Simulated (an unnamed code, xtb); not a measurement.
One start relaxed at several levels (xtb for GFN2-xTB, else the unnamed code in def2-TZVP; the unnamed code runs unrestricted): C3H3 (intended: SMILES [CH]1C=C1), flat, all ring bonds of one length.

```xyz
6

C     -0.0433     0.6038    -0.5542
C     -0.6564    -0.1834     0.4684
C      0.7004    -0.4296     0.0942
H     -0.1019     1.4199    -1.3033
H     -1.5195    -0.4205     1.0805
H      1.6207    -0.9902     0.2144
```
Charge 0, spin multiplicity 2.

Saddle points are followed down their imaginary modes. Bonds are judged by distance (1.2 times the sum of covalent radii, 1.32 for bridging hydrogen, 1.5 where pieces are held stiffly; atoms across a flat four-ring of two O, N, S or halogen bridges, and doubly bridged s-block atoms, are not joined).

The multiplicity alone is fixed; the levels may sit in different spatial states.

```json
[
 {"level": "GFN2-xTB", "first stationary point": "saddle of order 2, 519i, 407i cm⁻¹", "lowering from it (kcal/mol)": "5.1", "final structure": "same bonds", "point group": "Cs", "C–C bonds (Å)": "1.322 to 1.467", "C–H bonds (Å)": "1.063 to 1.078", "lowest mode (cm⁻¹)": "598", "rough cost (core-s, shared machine)": "-"},
 {"level": "r2SCAN", "first stationary point": "[?]", "lowering from it (kcal/mol)": "[?]", "final structure": "same bonds", "point group": "Cs", "C–C bonds (Å)": "[?]", "C–H bonds (Å)": "[?]", "lowest mode (cm⁻¹)": "[?]", "rough cost (core-s, shared machine)": "200"}
]
```

Task: Estimate the withheld r2SCAN entries.

Result: 
- r2SCAN, first stationary point: saddle of order 2, 661i, 515i cm⁻¹
- r2SCAN, lowering from it (kcal/mol): 6.3
- r2SCAN, C–C bonds (Å): 1.309 to 1.457
- r2SCAN, C–H bonds (Å): 1.078 to 1.090
- r2SCAN, lowest mode (cm⁻¹): 609

GFN2-xTB: This xTB method has no spin polarisation; the multiplicity only sets the occupations.
r2SCAN: At the end point <S²> = 0.76.
